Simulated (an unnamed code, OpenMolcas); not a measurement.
How methods differ on C3H7B (SMILES C=CBC)

The species is C3H7B (11 atoms), meant as a singlet with charge 0. As SMILES, `C=CBC`. The shape is that of a PBE0-D4/def2-TZVP optimisation. This is one conformer, not always the lowest.

Each level gives the vertical ionisation energy (to the doublet cation) (eV). The values are calculated.

```json
{"level": "revPBE/6-31G* (spherical functions)", "kind": "GGA", "program": "OpenMolcas", "value (eV)": "10.09"}
{"level": "r2SCAN/6-31G* (spherical functions)", "kind": "meta-GGA", "program": "OpenMolcas", "value (eV)": "10.24"}
{"level": "M06-2X/6-31G* (spherical functions)", "kind": "hybrid meta-GGA", "program": "OpenMolcas", "value (eV)": "10.35"}
{"level": "HSE06/6-31G* (spherical functions)", "kind": "range-separated hybrid", "program": "unnamed code", "value (eV)": "10.33", "CPU time (all runs)": "36 s"}
{"level": "wB97X/6-31G* (spherical functions)", "kind": "range-separated hybrid", "program": "unnamed code", "value (eV)": "10.32", "CPU time (all runs)": "74 s"}
{"level": "B2PLYP/6-31G* (spherical functions)", "kind": "double hybrid", "program": "unnamed code", "value (eV)": "10.28", "CPU time (all runs)": "21 s"}
{"level": "PBE-QIDH/6-31G* (spherical functions)", "kind": "double hybrid", "program": "unnamed code", "value (eV)": "10.34", "CPU time (all runs)": "21 s"}
{"level": "RPA@PBE/6-31G* (spherical functions)", "kind": "RPA", "program": "unnamed code", "value (eV)": "10.01", "CPU time (all runs)": "41 s"}
{"level": "MP2/6-31G* (spherical functions)", "kind": "perturbation theory", "program": "unnamed code", "value (eV)": "10.29", "CPU time (all runs)": "6.2 s"}
{"level": "CCSD/6-31G* (spherical functions)", "kind": "coupled cluster or CI", "program": "unnamed code", "value (eV)": "10.12", "CPU time (all runs)": "45 s"}
```

The values span 10.01 to 10.35 eV. CPU times are rough (shared hosts, several kinds of processor).

Hardware for the timed run behind this: one thread of Arm Neoverse V1. The machine was shared with other jobs. The unnamed code was a development build.
